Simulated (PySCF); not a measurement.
Input for PySCF:
```python
from pyscf import gto, scf, dft

mol = gto.M(
    atom='''
O     0.77918714    0.89800259    1.38981789
P    -0.01342712   -0.03654108    0.29402552
O     1.07614325   -0.55931002   -0.64721325
O    -0.93075699   -1.31479553   -0.92120897
O    -0.86101349    1.15096454   -0.32530846
H     1.63291358    0.52824969    1.60995054
H    -0.53564913   -2.18592303   -0.95431307
H    -1.40433700    0.80689686   -1.03471785
''',
    basis='sto-3g',
    spin=2,
    verbose=4,
)

mf = dft.ROKS(mol)
mf.xc = 'b3lyp'
mf.kernel()
```

Problem. Predict the number of basis functions from B3LYP/STO-3G run with PySCF.

Solution. 32

Problem. What is the computed nuclear repulsion energy (B3LYP/STO-3G)?

Solution. 268.1420 Eh

Problem. What is the computed total energy (B3LYP/STO-3G)?

Solution. -635.7539 Eh

These values belong to the state on which the SCF converged, which isn't shown to be the lowest.
